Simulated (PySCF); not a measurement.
Positional isomers: n-butane trifluoromethyl+silyl. Isolated molecules, 0 K electronic values unless said otherwise. One relaxed conformer stands for each flexible species; it need not be the lowest. Strings in code marks are SMILES.

The T1 excitation (TDA) from two functionals at the same geometries (B3LYP-D3(BJ)/def2-SVP), both in PySCF: PBE-D3(BJ)/def2-TZVP and B3LYP-D3(BJ)/def2-TZVP. B3LYP has the VWN-RPA correlation part, as in Gaussian. Excitations are Tamm–Dancoff values on a coarser integration grid. The basis has no diffuse functions, so Rydberg states are missing or too high.

```json
[
 {"species": "`[C@H](C(F)(F)F)(C)CC[SiH3]` (C–C–C–C torsion -64°, C–C–C–Si torsion -177°)", "B3LYP-D3(BJ)/def2-TZVP (eV)": "7.45"},
 {"species": "`FC(F)(F)CC[C@H]([SiH3])C` (Si–C–C–C torsion -63°, C–C–C–C torsion -176°)", "B3LYP-D3(BJ)/def2-TZVP (eV)": "7.13"},
 {"species": "`CC[C@@](C)([SiH3])C(F)(F)F` (C–C–C–Si torsion 56°)", "B3LYP-D3(BJ)/def2-TZVP (eV)": "7.45"},
 {"species": "`CCC[C@@H]([SiH3])C(F)(F)F` (C–C–C–C torsion 176°, C–C–C–Si torsion 59°)", "B3LYP-D3(BJ)/def2-TZVP (eV)": "7.72"}
]
```

**Question.** What does PBE-D3(BJ)/def2-TZVP give for each?

**Answer.** 
- `[C@H](C(F)(F)F)(C)CC[SiH3]` (C–C–C–C torsion -64°, C–C–C–Si torsion -177°): 6.95
- `FC(F)(F)CC[C@H]([SiH3])C` (Si–C–C–C torsion -63°, C–C–C–C torsion -176°): 6.62
- `CC[C@@](C)([SiH3])C(F)(F)F` (C–C–C–Si torsion 56°): 6.88
- `CCC[C@@H]([SiH3])C(F)(F)F` (C–C–C–C torsion 176°, C–C–C–Si torsion 59°): 7.14
Over these rows, drawn at random from the members with no instability flagged (it was tested for open shells, ions and some series alone), PBE minus B3LYP-D3(BJ): mean -0.54 eV, from -0.58 eV to -0.50 eV.
